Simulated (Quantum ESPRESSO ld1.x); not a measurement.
Values are calculated unless marked as measured or tabulated.
All-electron atom: Fr23+ in [Kr] 4d10 4f14 5s2 5p2.

Code: ld1.x of Quantum ESPRESSO 7.5. Model: non-relativistic Kohn-Sham, LDA (Slater exchange, VWN5 correlation), spin-unpolarised, spherical densities, point nucleus; relativity is left out, which matters for an element this heavy.

Energy parts (eV):
total: -605845.68
kinetic: 605689.92
electron-nucleus: -1403015.31
Hartree: 201471.60
exchange-correlation: -9991.88

Orbitals (lengths in bohr, moments of r in powers of bohr; r(max) is where P^2 peaks):
orbital,occ.,eigenvalue (eV),r(max),<r>
1s,2,-89912.042,0.012,0.01740
2s,2,-15847.970,0.063,0.07295
2p,6,-15324.166,0.049,0.06155
3s,2,-4302.818,0.170,0.1824
3p,6,-4049.233,0.160,0.1732
3d,10,-3574.835,0.125,0.1504
4s,2,-1427.249,0.373,0.3914
4p,6,-1312.539,0.370,0.3915
4d,10,-1099.291,0.358,0.3891
4f,14,-806.150,0.305,0.3783
5s,2,-656.073,0.748,0.7604
5p,2,-608.749,0.766,0.7809

The highest occupied level is 5p at -608.75 eV. The density falls to 0.001 e/bohr^3 at r = 1.65 bohr. Summed over all electrons, <r^2> = 8.688 bohr^2, which gives a Langevin (diamagnetic) susceptibility term of -6.88 x 10^-6 cm^3/mol. For comparison, the ionisation energy in NIST's Atomic Spectra Database is 690 eV (theoretical). In exact Kohn-Sham theory the highest level is minus the ionisation energy, but local and semilocal functionals leave it too shallow, through self-interaction and a potential that decays too fast; potentials with the right tail come closer. Virial ratio -V/T = 2.00026.

Beside tabulated values, note that spin-unpolarised runs miss the spin-polarisation part of the exchange energy of open shells.

Run time: the run behind this took 1.3 s (wall time) on one thread (processor not recorded).
